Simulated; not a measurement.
**Nudged elastic band run: AlCl3H4OSn**

input.yaml

```yaml
crystal:
  periodic: [false, false, false]
  atoms:
    - { symbol: Sn, position_ang: [-0.026535, 0.097264, 0.352853] }
    - { symbol: H, position_ang: [0.915355, -0.863927, 1.358572] }
    - { symbol: Cl, position_ang: [0.593816, 0.567944, -1.824044] }
    - { symbol: Cl, position_ang: [-0.02224, 2.231475, 1.367309] }
    - { symbol: Cl, position_ang: [-1.04312, -2.324681, -0.507094] }
    - { symbol: O, position_ang: [-2.08599, 0.110099, 0.490803] }
    - { symbol: Al, position_ang: [-3.05503, -1.393227, -0.093575] }
    - { symbol: H, position_ang: [-3.73957, -2.05747, 1.155672] }
    - { symbol: H, position_ang: [-3.818412, -1.041713, -1.419737] }
    - { symbol: H, position_ang: [-2.451274, 0.936037, 0.81714] }
basis:
  gaussian: { orbitals: def2-SVP }
hamiltonian:
  xc: { name: BHLYP }
  dispersion: d4
neb:
  order_check: false
  images: 5
  f_tol: 0.05
  max_iterations: 60
  final_atoms:
    - { symbol: Sn, position_ang: [-0.31612133, -0.12946784, -0.76979722] }
    - { symbol: H, position_ang: [-0.6825612, 0.6341691, 2.59583004] }
    - { symbol: Cl, position_ang: [1.10979007, -1.18567818, 0.72010202] }
    - { symbol: Cl, position_ang: [0.03408509, 2.15368531, -0.70421106] }
    - { symbol: Cl, position_ang: [0.11275769, -0.90238122, -2.90928762] }
    - { symbol: O, position_ang: [-2.12893565, -0.51576609, -0.30472256] }
    - { symbol: Al, position_ang: [-3.51360238, -1.41086709, 0.11123568] }
    - { symbol: H, position_ang: [-3.4324949, -2.97739661, 0.0486151] }
    - { symbol: H, position_ang: [-4.79030068, -0.60635171, 0.5343384] }
    - { symbol: H, position_ang: [-1.12561671, 1.20185533, 2.37579624] }
  initial_path:
    images:
      - { positions_ang: [[-0.026535, 0.097264, 0.352853], [0.915355, -0.863927, 1.358572], [0.593816, 0.567944, -1.824044], [-0.02224, 2.231475, 1.367309], [-1.04312, -2.324681, -0.507094], [-2.08599, 0.110099, 0.490803], [-3.05503, -1.393227, -0.093575], [-3.73957, -2.05747, 1.155672], [-3.818412, -1.041713, -1.419737], [-2.451274, 0.936037, 0.81714]] }
      - { positions_ang: [[-0.02791328, 0.08612921, 0.20591354], [0.65743678, -0.60645583, 1.56875455], [1.11823041, 0.44680131, -1.57176594], [-0.44333607, 2.16863924, 0.69709431], [-1.08527673, -2.17540158, -0.65345139], [-2.09346, 0.05154769, 0.59110483], [-3.1859004, -1.26887559, -0.02537567], [-3.55105133, -2.18454621, 0.61117312], [-4.17732586, -0.84062889, -0.91208047], [-1.94440352, 0.58459164, 1.18653212]] }
      - { positions_ang: [[-0.02929156, 0.07499443, 0.05897408], [0.39951856, -0.34898466, 1.77893709], [1.64264482, 0.32565863, -1.31948789], [-0.86443214, 2.10580348, 0.02687961], [-1.12743346, -2.02612216, -0.79980877], [-2.10093, -0.00700361, 0.69140666], [-3.31677081, -1.14452418, 0.04282367], [-3.36253267, -2.31162243, 0.06667424], [-4.53623971, -0.63954477, -0.40442394], [-1.43753304, 0.23314628, 1.55592424]] }
      - { positions_ang: [[-0.03066984, 0.06385964, -0.08796538], [0.14160034, -0.09151349, 1.98911964], [2.16705924, 0.20451594, -1.06720983], [-1.28552821, 2.04296772, -0.64333508], [-1.16959019, -1.87684273, -0.94616616], [-2.1084, -0.06555492, 0.79170849], [-3.44764121, -1.02017277, 0.111023], [-3.174014, -2.43869864, -0.47782464], [-4.89515357, -0.43846066, 0.10323259], [-0.93066255, -0.11829908, 1.92531636]] }
      - { positions_ang: [[-0.12582034, -0.00058285, -0.31524266], [-0.13312017, 0.1503807, 2.19135644], [1.81463618, -0.2588821, -0.47143921], [-0.84565711, 2.07987358, -0.66362708], [-0.7421409, -1.55202223, -1.60053998], [-2.11524522, -0.21562531, 0.42623147], [-3.46962827, -1.15040421, 0.11109389], [-3.2601743, -2.61826463, -0.30234473], [-4.8602026, -0.49442434, 0.24693453], [-0.99564727, 0.32175239, 2.07547632]] }
      - { positions_ang: [[-0.22097083, -0.06502535, -0.54251994], [-0.40784068, 0.3922749, 2.39359324], [1.46221313, -0.72228014, 0.12433141], [-0.40578601, 2.11677944, -0.68391907], [-0.3146916, -1.22720173, -2.2549138], [-2.12209043, -0.3656957, 0.06075446], [-3.49161533, -1.28063565, 0.11116478], [-3.3463346, -2.79783062, -0.12686481], [-4.82525164, -0.55038802, 0.39063646], [-1.06063199, 0.76180386, 2.22563628]] }
      - { positions_ang: [[-0.31612133, -0.12946784, -0.76979722], [-0.6825612, 0.6341691, 2.59583004], [1.10979007, -1.18567818, 0.72010202], [0.03408509, 2.15368531, -0.70421106], [0.11275769, -0.90238122, -2.90928762], [-2.12893565, -0.51576609, -0.30472256], [-3.51360238, -1.41086709, 0.11123568], [-3.4324949, -2.97739661, 0.0486151], [-4.79030068, -0.60635171, 0.5343384], [-1.12561671, 1.20185533, 2.37579624]] }
```

Command:

```bash
$ dft run input.yaml --threads 4 --pin off --max-ram 5120MiB --backend cpu --events-out ev --progress --plain --runs-dir out
```

Output, in part (warnings, iteration lines):

```
NEB end point (image 0): max|allowed force component| = 2.761e-2 eV/Å (the criterion of neb.relax_end_points is 1.000e-2)
NEB end point (image 6): max|allowed force component| = 2.214e-2 eV/Å (the criterion of neb.relax_end_points is 1.000e-2)
NEB iter   1: max|band force component| = 1.396e1 eV/Å  barrier→ = 6.2252 eV  barrier← = 4.9758 eV  Δτ_max = 0.2000 Å  (187 SCF iters)
NEB iter   2: max|band force component| = 6.449e0 eV/Å  barrier→ = 4.2105 eV  barrier← = 2.9611 eV  Δτ_max = 0.2000 Å  (171 SCF iters)
NEB iter   3: max|band force component| = 3.425e0 eV/Å  barrier→ = 3.3916 eV  barrier← = 2.1422 eV  Δτ_max = 0.2000 Å  (154 SCF iters)
NEB iter   4: max|band force component| = 2.186e0 eV/Å  barrier→ = 2.5120 eV  barrier← = 1.2626 eV  Δτ_max = 0.1994 Å  (149 SCF iters)
NEB iter   5: max|band force component| = 4.406e0 eV/Å  barrier→ = 1.8761 eV  barrier← = 0.6267 eV  Δτ_max = 0.0996 Å  (147 SCF iters)
NEB iter   6: max|band force component| = 8.697e-1 eV/Å  barrier→ = 1.6918 eV  barrier← = 0.4423 eV  Δτ_max = 0.2000 Å  (145 SCF iters)
NEB iter   7: max|band force component| = 7.518e-1 eV/Å  barrier→ = 1.5909 eV  barrier← = 0.3415 eV  Δτ_max = 0.1948 Å  (148 SCF iters)
NEB iter   8: max|band force component| = 4.771e-1 eV/Å  barrier→ = 1.4977 eV  barrier← = 0.2482 eV  CI = image 4  Δτ_max = 0.2000 Å  (147 SCF iters)
NEB iter   9: max|band force component| = 5.766e-1 eV/Å  barrier→ = 1.5385 eV  barrier← = 0.2891 eV  CI = image 4  Δτ_max = 0.1020 Å  (148 SCF iters)
NEB iter  10: max|band force component| = 4.430e-1 eV/Å  barrier→ = 1.5469 eV  barrier← = 0.2975 eV  CI = image 4  Δτ_max = 0.1023 Å  (148 SCF iters)
NEB iter  11: max|band force component| = 5.393e-1 eV/Å  barrier→ = 1.5636 eV  barrier← = 0.3142 eV  CI = image 4  Δτ_max = 0.1016 Å  (149 SCF iters)
NEB iter  12: max|band force component| = 5.771e-1 eV/Å  barrier→ = 1.6091 eV  barrier← = 0.3597 eV  CI = image 4  Δτ_max = 0.1015 Å  (145 SCF iters)
NEB iter  13: max|band force component| = 6.963e-1 eV/Å  barrier→ = 1.6793 eV  barrier← = 0.4299 eV  CI = image 4  Δτ_max = 0.2000 Å  (142 SCF iters)
NEB iter  14: max|band force component| = 1.194e0 eV/Å  barrier→ = 1.8967 eV  barrier← = 0.6473 eV  CI = image 4  Δτ_max = 0.2000 Å  (150 SCF iters)
NEB iter  15: max|band force component| = 1.549e0 eV/Å  barrier→ = 2.0462 eV  barrier← = 0.7968 eV  CI = image 4  Δτ_max = 0.1995 Å  (148 SCF iters)
NEB iter  16: max|band force component| = 1.559e0 eV/Å  barrier→ = 2.1452 eV  barrier← = 0.8958 eV  CI = image 4  Δτ_max = 0.2000 Å  (142 SCF iters)
NEB iter  17: max|band force component| = 1.804e0 eV/Å  barrier→ = 2.3426 eV  barrier← = 1.0932 eV  CI = image 4  Δτ_max = 0.1997 Å  (149 SCF iters)
NEB iter  18: max|band force component| = 2.492e0 eV/Å  barrier→ = 2.6561 eV  barrier← = 1.4067 eV  CI = image 4  Δτ_max = 0.1991 Å  (149 SCF iters)
NEB iter  19: max|band force component| = 2.764e0 eV/Å  barrier→ = 3.1948 eV  barrier← = 1.9454 eV  CI = image 4  Δτ_max = 0.2000 Å  (143 SCF iters)
NEB iter  20: max|band force component| = 2.808e0 eV/Å  barrier→ = 3.4063 eV  barrier← = 2.1569 eV  CI = image 4  Δτ_max = 0.1964 Å  (144 SCF iters)
NEB iter  21: max|band force component| = 2.711e0 eV/Å  barrier→ = 3.5696 eV  barrier← = 2.3202 eV  CI = image 4  Δτ_max = 0.1985 Å  (151 SCF iters)
NEB iter  22: max|band force component| = 2.750e0 eV/Å  barrier→ = 3.8325 eV  barrier← = 2.5830 eV  CI = image 4  Δτ_max = 0.2000 Å  (148 SCF iters)
NEB iter  23: max|band force component| = 2.435e0 eV/Å  barrier→ = 3.9990 eV  barrier← = 2.7495 eV  CI = image 4  Δτ_max = 0.1955 Å  (152 SCF iters)
NEB iter  24: max|band force component| = 2.233e0 eV/Å  barrier→ = 4.2033 eV  barrier← = 2.9539 eV  CI = image 4  Δτ_max = 0.1953 Å  (150 SCF iters)
NEB iter  25: max|band force component| = 2.031e0 eV/Å  barrier→ = 4.4799 eV  barrier← = 3.2305 eV  CI = image 4  Δτ_max = 0.2000 Å  (154 SCF iters)
NEB iter  26: max|band force component| = 1.860e0 eV/Å  barrier→ = 4.6371 eV  barrier← = 3.3877 eV  CI = image 4  Δτ_max = 0.2000 Å  (158 SCF iters)
NEB iter  27: max|band force component| = 1.851e0 eV/Å  barrier→ = 4.8564 eV  barrier← = 3.6070 eV  CI = image 4  Δτ_max = 0.2000 Å  (151 SCF iters)
NEB iter  28: max|band force component| = 1.834e0 eV/Å  barrier→ = 4.9746 eV  barrier← = 3.7252 eV  CI = image 4  Δτ_max = 0.1981 Å  (156 SCF iters)
NEB iter  29: max|band force component| = 2.227e0 eV/Å  barrier→ = 5.0414 eV  barrier← = 3.7920 eV  CI = image 4  Δτ_max = 0.2000 Å  (153 SCF iters)
NEB iter  30: max|band force component| = 2.357e0 eV/Å  barrier→ = 5.2349 eV  barrier← = 3.9855 eV  CI = image 4  Δτ_max = 0.2000 Å  (151 SCF iters)
NEB iter  31: max|band force component| = 2.289e0 eV/Å  barrier→ = 5.4114 eV  barrier← = 4.1620 eV  CI = image 4  Δτ_max = 0.2000 Å  (150 SCF iters)
NEB iter  32: max|band force component| = 2.162e0 eV/Å  barrier→ = 5.5456 eV  barrier← = 4.2962 eV  CI = image 4  Δτ_max = 0.1999 Å  (151 SCF iters)
NEB iter  33: max|band force component| = 2.340e0 eV/Å  barrier→ = 5.7506 eV  barrier← = 4.5012 eV  CI = image 4  Δτ_max = 0.2000 Å  (157 SCF iters)
NEB iter  34: max|band force component| = 2.219e0 eV/Å  barrier→ = 5.6749 eV  barrier← = 4.4255 eV  CI = image 4  Δτ_max = 0.1979 Å  (153 SCF iters)
NEB iter  35: max|band force component| = 2.108e0 eV/Å  barrier→ = 5.7286 eV  barrier← = 4.4792 eV  CI = image 4  Δτ_max = 0.2000 Å  (143 SCF iters)
NEB iter  36: max|band force component| = 1.914e0 eV/Å  barrier→ = 5.7572 eV  barrier← = 4.5078 eV  CI = image 4  Δτ_max = 0.2000 Å  (153 SCF iters)
NEB iter  37: max|band force component| = 1.750e0 eV/Å  barrier→ = 5.8976 eV  barrier← = 4.6482 eV  CI = image 4  Δτ_max = 0.2000 Å  (154 SCF iters)
NEB iter  38: max|band force component| = 1.653e0 eV/Å  barrier→ = 5.9534 eV  barrier← = 4.7040 eV  CI = image 4  Δτ_max = 0.2000 Å  (155 SCF iters)
NEB iter  39: max|band force component| = 1.632e0 eV/Å  barrier→ = 6.0250 eV  barrier← = 4.7756 eV  CI = image 4  Δτ_max = 0.2000 Å  (156 SCF iters)
NEB iter  40: max|band force component| = 1.965e0 eV/Å  barrier→ = 6.1402 eV  barrier← = 4.8907 eV  CI = image 4  Δτ_max = 0.2000 Å  (156 SCF iters)
NEB iter  41: max|band force component| = 1.890e0 eV/Å  barrier→ = 6.2229 eV  barrier← = 4.9735 eV  CI = image 4  Δτ_max = 0.1998 Å  (157 SCF iters)
NEB iter  42: max|band force component| = 2.132e0 eV/Å  barrier→ = 6.2443 eV  barrier← = 4.9949 eV  CI = image 4  Δτ_max = 0.2000 Å  (157 SCF iters)
NEB iter  43: max|band force component| = 1.985e0 eV/Å  barrier→ = 6.3360 eV  barrier← = 5.0866 eV  CI = image 4  Δτ_max = 0.1995 Å  (155 SCF iters)
NEB iter  44: max|band force component| = 2.249e0 eV/Å  barrier→ = 6.3654 eV  barrier← = 5.1160 eV  CI = image 4  Δτ_max = 0.1985 Å  (155 SCF iters)
NEB iter  45: max|band force component| = 2.493e0 eV/Å  barrier→ = 6.3010 eV  barrier← = 5.0516 eV  CI = image 4  Δτ_max = 0.2000 Å  (157 SCF iters)
NEB iter  46: max|band force component| = 2.548e0 eV/Å  barrier→ = 6.0173 eV  barrier← = 4.7679 eV  CI = image 4  Δτ_max = 0.2000 Å  (156 SCF iters)
NEB iter  47: max|band force component| = 2.719e0 eV/Å  barrier→ = 5.8448 eV  barrier← = 4.5954 eV  CI = image 4  Δτ_max = 0.2000 Å  (151 SCF iters)
NEB iter  48: max|band force component| = 2.590e0 eV/Å  barrier→ = 5.6289 eV  barrier← = 4.3794 eV  CI = image 4  Δτ_max = 0.2000 Å  (154 SCF iters)
NEB iter  49: max|band force component| = 2.722e0 eV/Å  barrier→ = 5.3473 eV  barrier← = 4.0979 eV  CI = image 4  Δτ_max = 0.2000 Å  (155 SCF iters)
NEB iter  50: max|band force component| = 2.726e0 eV/Å  barrier→ = 5.0994 eV  barrier← = 3.8499 eV  CI = image 4  Δτ_max = 0.2000 Å  (152 SCF iters)
NEB iter  51: max|band force component| = 2.622e0 eV/Å  barrier→ = 4.8548 eV  barrier← = 3.6053 eV  CI = image 4  Δτ_max = 0.2000 Å  (152 SCF iters)
NEB iter  52: max|band force component| = 2.632e0 eV/Å  barrier→ = 4.5843 eV  barrier← = 3.3348 eV  CI = image 4  Δτ_max = 0.2000 Å  (153 SCF iters)
NEB iter  53: max|band force component| = 2.976e0 eV/Å  barrier→ = 3.5884 eV  barrier← = 2.3390 eV  CI = image 4  Δτ_max = 0.1995 Å  (147 SCF iters)
NEB iter  54: max|band force component| = 2.654e0 eV/Å  barrier→ = 3.2795 eV  barrier← = 2.0301 eV  CI = image 4  Δτ_max = 0.2000 Å  (140 SCF iters)
NEB iter  55: max|band force component| = 2.667e0 eV/Å  barrier→ = 2.8894 eV  barrier← = 1.6400 eV  CI = image 4  Δτ_max = 0.2000 Å  (144 SCF iters)
NEB iter  56: max|band force component| = 2.667e0 eV/Å  barrier→ = 2.7426 eV  barrier← = 1.4931 eV  CI = image 4  Δτ_max = 0.2000 Å  (144 SCF iters)
NEB iter  57: max|band force component| = 2.305e0 eV/Å  barrier→ = 3.2891 eV  barrier← = 2.0396 eV  CI = image 4  Δτ_max = 0.2000 Å  (145 SCF iters)
NEB iter  58: max|band force component| = 1.816e0 eV/Å  barrier→ = 3.4508 eV  barrier← = 2.2014 eV  CI = image 4  Δτ_max = 0.2000 Å  (147 SCF iters)
NEB iter  59: max|band force component| = 2.231e0 eV/Å  barrier→ = 3.2077 eV  barrier← = 1.9583 eV  CI = image 4  Δτ_max = 0.1000 Å  (140 SCF iters)
NEB iter  60: max|band force component| = 1.910e0 eV/Å  barrier→ = 3.0103 eV  barrier← = 1.7608 eV  CI = image 4  Δτ_max = 0.1996 Å  (143 SCF iters)
Error: NEB band did not converge after 60 iterations: max|band force component| = 1.91e0 eV/Å (threshold 5.0e-2); raise `neb.max_iterations` in a new run, which can start from the last band evaluated (`neb.initial_path`, with `crystal.atoms` and `neb.final_atoms` set to its first and last images), …
```

The run ended unconverged. The band didn't meet its force threshold, so its energies are provisional: the largest band force was still 1.91 eV/Å, and over the last iterations the top moved between 3.01 and 3.45 eV. Neighbouring images lie up to 1.9 Å apart, so the band is torn or far too coarse. The orbitals stay closed-shell, which can raise the energy where a bond breaks towards radicals; this wasn't checked here.

Final band (atoms are numbered from 1 in the order of the input):

| image | path coordinate (Å) | energy (eV) | Sn1–H2 (Å) | Cl5–Al7 (Å) | O6–H10 (Å) |
| --- | --- | --- | --- | --- | --- |
| 0 | 0.00 | 0.00 | 1.68 | 2.26 | 0.96 |
| 1 | 1.89 | 0.20 | 1.68 | 2.31 | 0.96 |
| 2 | 3.77 | 0.27 | 1.69 | 2.34 | 0.96 |
| 3 | 5.66 | 0.37 | 1.70 | 2.22 | 0.96 |
| 4 | 7.55 | 3.01 | 2.49 | 2.39 | 1.15 |
| 5 | 9.41 | 1.31 | 3.45 | 3.98 | 2.39 |
| 6 | 11.27 | 1.25 | 3.47 | 4.75 | 3.34 |

Run time: 10 min on 4 threads of Intel(R) Xeon(R) 6975P-C (Granite Rapids), on a shared host, peak memory 0.43 GiB.
